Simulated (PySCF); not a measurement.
# Mass spectrum arithmetic for `[GeH3][GeH2][GeH2][CH]1CCC1`

Species: `[GeH3][GeH2][GeH2][CH]1CCC1`.

Calculated from isotope tables alone.

Q: What are the average molar mass and the monoisotopic mass?

A: For C4H14Ge3, with standard atomic weights, 3 × 72.630 + 4 × 12.011 + 14 × 1.008 = 280.046 g/mol. From the most abundant isotopes (74Ge, 12C, 1H), 3 × 73.921178 + 4 × 12.000000 + 14 × 1.007825 = 283.8731 u.

Q: What cluster does the molecular ion M+• show when like nominal masses merge?

A: 
```
nominal mass  m/z (centroid)  relative intensity
         272        271.8817                 4.6
         273        272.8852                 0.2
         274        273.8796                18.1
         275        274.8812                 5.9
         276        275.8781                48.0
         277        276.8792                15.6
         278        277.8766                81.0
         279        278.8778                30.1
         280        279.8754               100.0
         281        280.8764                31.7
         282        281.8743                85.5
         283        282.8755                24.1
         284        283.8734                50.5
         285        284.8755                 8.7
         286        285.8730                17.9
         287        286.8759                 1.5
         288        287.8731                 3.2
         289        288.8765                 0.1
         290        289.8733                 0.2
```

Lines under 0.1 % of the tallest are left out. One electron mass, 0.00055 u, is taken off. Abundances used (%; other tables differ somewhat): 70Ge 20.84, 72Ge 27.54, 73Ge 7.73, 74Ge 36.28, 76Ge 7.61; 12C 98.93, 13C 1.07; 1H 99.9885, 2H 0.0115.

Q: What resolving power m/Δm just matches the spacing of the species with one 13C and with one 2H?

A: They lie 0.00292 u apart at mass 284.88, so m/Δm is about 97000.

Q: List the species in which a single atom is changed from its most abundant isotope.

A: Intensity in % of the monoisotopic species:

```csv
isotope,mass shift (u),m/z,intensity (%)
70Ge,-3.99693,279.8756,172.33
72Ge,-1.99910,281.8734,227.73
73Ge,-0.99772,282.8748,63.92
13C,+1.00335,284.8759,4.33
2H,+1.00628,284.8788,0.16
76Ge,+2.00022,285.8728,62.93
```

Species under 0.02 % are left out.

Q: What share of all molecules is the monoisotopic species?

A: 0.3628^3 × 0.9893^4 × 0.999885^14 = 4.57 %.

Q: Count the protons, neutrons and electrons of the monoisotopic species, and give its exact less its nominal mass.

A: 134 protons, 150 neutrons and 134 electrons; 283.8731 − 284 = -0.1269 u.

The PBE0-D3(BJ)/def2-SVP geometry optimisation behind this (21 atoms in its input) took 5.8 min of wall time on one thread of Arm Neoverse V2, with a peak memory of 1.5 GiB. The host was shared, so the time is rough.
